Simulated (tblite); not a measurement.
Method: GFN2-xTB as coded in tblite; computed harmonic values from a numerical Hessian at the method's own geometry, unscaled. This tight-binding method is rough: wavenumbers can miss measured ones by several per cent, in bad cases by 10 to 20. One conformer each. Thermal functions are those of the rigid rotor and harmonic oscillator, without mixing of conformers.

**Question.** Order these by their heat capacity Cp at 298.15 K, highest first (cal/(mol K)).
A. `C[C@@H]1O[S@@](=O)O[C@@]1(C)F`
B. `[O-]c1cccc(O)c1`
C. `C(/P=P\C(F)(F)F)O`
D. `Cc1nc(C#N)c(F)o1`
E. `C=C=CC(C)=O`

**Answer.** A (36.5), C (33.7), D (29.7), B (27.7), E (25.9).

```tsv
SMILES	atoms	mass (u)	symmetry number	modes under 300 cm⁻¹	ZPE (kcal/mol)	S translation (cal/(mol K))	S rotation	S vibration	S	Cp
C[C@@H]1O[S@@](=O)O[C@@]1(C)F	16	154.01	1	6	71.4	41.0	29.0	24.7	94.8	36.5
OC/P=P\C(F)(F)F	11	161.96	1	7	35.3	41.2	29.5	26.3	96.9	33.7
Cc1nc(C#N)c(F)o1	12	126.02	1	5	46.9	40.4	28.9	19.7	89.0	29.7
[O-]c1cccc(O)c1	13	109.03	1	2	57.9	40.0	28.0	11.8	79.8	27.7
C=C=CC(C)=O	12	82.04	1	3	57.1	39.2	26.6	17.0	82.8	25.9
```

Entropies and Cp are for 298.15 K and 1 bar.

Timing: 5 timed runs behind this (GFN2-xTB harmonic vibrations; inputs of 11 to 16 atoms) took 0.17 to 0.56 s of wall time each (median 0.46 s), on one thread of various Arm Neoverse and Intel Xeon processors. The hosts were shared with other jobs.
